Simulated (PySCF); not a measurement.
## Static response to an electric field

Compound: Ru(C5H4Me)(CO)2F, C₈H₇FO₂Ru (singlet state).
Structure used (PBE0-D3(BJ)/def2-SVP), in Å, numbered top down from 1:
```
atom  x, y, z in Å
Ru1   -0.1225    0.4259   -0.9066
C2     0.1006   -0.8209    1.0072
C3    -0.0141   -2.3008    0.9278
C4     1.2852   -0.0625    0.7778
C5     0.9358    1.3337    0.7884
C6    -0.4632    1.4304    1.0149
C7    -0.9841    0.0953    1.1434
H8    -0.2331   -2.5537   -0.1268
H9    -0.8319   -2.6732    1.5592
H10    0.9236   -2.7907    1.2220
H11    2.2822   -0.4779    0.6405
H12    1.6277    2.1682    0.6837
H13   -1.0337    2.3526    1.1161
H14   -2.0210   -0.1746    1.3358
C15    1.0691    1.0077   -2.2157
O16    1.8329    1.3962   -2.9747
C17   -1.5572    1.2167   -1.7939
O18   -2.4485    1.7386   -2.2874
F19   -0.4105   -1.3175   -1.8270
```

Level: B3LYP/def2-SVPD (PySCF), static field, nuclei fixed, core orbitals frozen in the response. The polarisability tensor in these axes (au):

```
x   123.98  -3.48   1.17
y    -3.48 117.29 -17.73
z     1.17 -17.73 139.80
```

Question: What are the eigenvalues, a third of the trace, and Δα (Δα² = ½Σ(αi − αj)² over the three pairs)?

Answer: Principal values 107.18, 124.07 and 149.83 au; mean 127.03 au = 18.82 Å³ = 20.94 × 10⁻⁴⁰ C²·m²/J; Δα = 37.20 au (29 % of the mean).

Question: What is the dipole moment, and where does it point?

Answer: (0.91, 1.63, 4.81) D, 5.16 D in size, pointing from the negative to the positive side. Measured along this direction, the outermost atoms are F19 at the negative end and H12 and H13 at the positive end.

Question: Find the Langevin capture rate constant for NO+ (29.998 u) meeting this molecule (255.947 u), k = 2.342 × 10⁻⁹ cm³/s × √(α in Å³ / reduced mass in u).

Answer: The reduced mass is 26.85 u, so k = 1.96 × 10⁻⁹ cm³/s. The formula leaves out the permanent dipole, which adds to the capture rate.

Question: Along which axes do the principal values lie, and how far do the nuclei extend along each?

Answer: Largest value along (0.10, -0.48, 0.87), where the nuclei span 5.65 Å; middle along (0.98, -0.08, -0.16), 4.37 Å; least along (0.15, 0.87, 0.47), 4.77 Å. The strongest response lies along the longest span, while the other two are in reverse order.

Question: Form Σ f/ω² (atomic units) for the 10 lowest TDDFT singlets, given as eV and f, and set it beside the mean polarisability, which is this sum over all singlets: 3.36, 0.0018; 3.64, 0.0008; 4.06, 0.0102; 4.33, 0.0002; 4.63, 0.0056; 4.76, 0.0131; 4.79, 0.0000; 4.99, 0.0004; 5.07, 0.0043; 5.11, 0.0009.

Answer: They add up to 1.41 au, 1.1 % of the 127.03 au; the largest single term is 0.46 au, from the state at 4.06 eV. Terms in order: 0.11, 0.05, 0.46, 0.01, 0.19, 0.43, 0.00, 0.01, 0.12, 0.03 au. Higher excitations give the rest. The strengths listed sum to 0.037.

Isolated species at its PBE0-D3(BJ)/def2-SVP geometry, gas phase. Atoms past krypton carry effective core potentials; spin–orbit coupling is left out.

Run time: the TDDFT B3LYP/def2-SVPD run behind this (19 atoms in its input) took 6.8 min (wall time) on one thread of Intel Xeon at 2.5 GHz, with a peak memory of 1.6 GiB. The host was shared, so the time is rough.
